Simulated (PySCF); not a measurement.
C5H13N2 (doublet state).
SMILES with atom numbers: `[CH3:1][CH2:2][CH2:3][NH:4][CH2:5][CH:6][NH2:7]` (hydrogens: H8, H9, H10 on C1; H11, H12 on C2; H13, H14 on C3; H15 on N4; H16, H17 on C5; H18 on C6; H19, H20 on N7)

Cartesian coordinates in Å at the GFN2-xTB level; atoms count from 1:
```
atom  x, y, z in Å
C1    -3.1177    0.2298    0.2575
C2    -1.9154   -0.6350   -0.0978
C3    -0.7048    0.2116   -0.4830
N4     0.3770   -0.6399   -0.9398
C5     1.5947    0.0820   -1.3507
C6     2.3957    0.6642   -0.2466
N7     3.2038   -0.2004    0.5027
H8    -3.9649   -0.3901    0.5409
H9    -2.8812    0.8895    1.0899
H10   -3.4098    0.8426   -0.5921
H11   -1.6541   -1.2662    0.7552
H12   -2.1623   -1.2908   -0.9339
H13   -0.9689    0.8730   -1.3150
H14   -0.4222    0.8469    0.3736
H15    0.6216   -1.2981   -0.2042
H16    2.2022   -0.6442   -1.9035
H17    1.2754    0.8668   -2.0422
H18    2.0200    1.5139    0.2997
H19    3.8547    0.2688    1.1167
H20    3.6508   -0.9137   -0.0596
```

The hyperfine couplings belong to this conformer and change with its torsions.

Level of theory: UKS B3LYP, pcH-1 on C H N, non-relativistic, mean-field spin-orbit, GIAO (PySCF). Isolated species at its GFN2-xTB geometry (one conformer only). The geometry wasn't refined by DFT: couplings that depend on bond lengths, twists or pyramidal angles can differ widely from those at the functional's own minimum. Stability of the SCF solution: not tested.

Break the g tensor into its mass correction, gauge correction and orbital-Zeeman/spin–orbit terms.

```json
{"Δg (ppm)": "relativistic mass correction", "1": "-180", "2": "-180", "3": "-180"}
{"Δg (ppm)": "gauge correction", "1": "-1", "2": "55", "3": "5"}
{"Δg (ppm)": "orbital Zeeman/spin–orbit", "1": "-10", "2": "557", "3": "1117"}
{"Δg (ppm)": "total", "1": "-190", "2": "432", "3": "943"}
```

So g = 2.00213, 2.00275, 2.00326 and g_iso = 2.00271; the tensor is rhombic: the two nearest values differ by 45 % of g3 − g1. Axes: g2 points within 5° of the C6–N7 bond.

What are the electron Larmor frequencies g μB B/h along the three axes at 350 mT?

9.8078, 9.8109, 9.8134 GHz for g1, g2 and g3, a range of 5.5 MHz.

Average each term over the three axes. Which is largest in size?

The orbital-Zeeman/spin–orbit term 555, the mass correction -180 and the gauge correction 20 ppm, for a total of 395 ppm. The orbital-Zeeman/spin–orbit term is the largest in size. The mass correction is the same along every axis, so the anisotropy comes from the other two: their spans along these axes are 56 (gauge) and 1127 ppm (orbital Zeeman/spin–orbit).

In a frozen sample, at which fields do the three g values resonate at 9.5, 34, 94 and 263 GHz (hyperfine left aside), and which band first spreads them over more than twice a line width of 0.3 mT?

```json
{"band": "X", "GHz": "9.5", "B(g3) mT": "338.82", "B(g2) mT": "338.91", "B(g1) mT": "339.02", "spread mT": "0.19"}
{"band": "Q", "GHz": "34.0", "B(g3) mT": "1212.63", "B(g2) mT": "1212.94", "B(g1) mT": "1213.32", "spread mT": "0.69"}
{"band": "W", "GHz": "94.0", "B(g3) mT": "3352.58", "B(g2) mT": "3353.43", "B(g1) mT": "3354.47", "spread mT": "1.90"}
{"band": "J", "GHz": "263.0", "B(g3) mT": "9380.08", "B(g2) mT": "9382.47", "B(g1) mT": "9385.39", "spread mT": "5.31"}
```

The spread grows in proportion to the frequency. Q band is the first where it exceeds 0.6 mT.

Largest spin populations (Mulliken): C6 (+0.84) and N7 (+0.16). The angles at C6 add up to 352.4°, so it is slightly pyramidal.

The HOMO–LUMO gaps are 5.03 eV among the α and 5.32 eV among the β orbitals.

Time and hardware: the PySCF run behind this (20 atoms in its input) needed 78 s (wall time) on one thread of Arm Neoverse V1, with a peak memory of 1.1 GiB. The host was shared with other jobs.
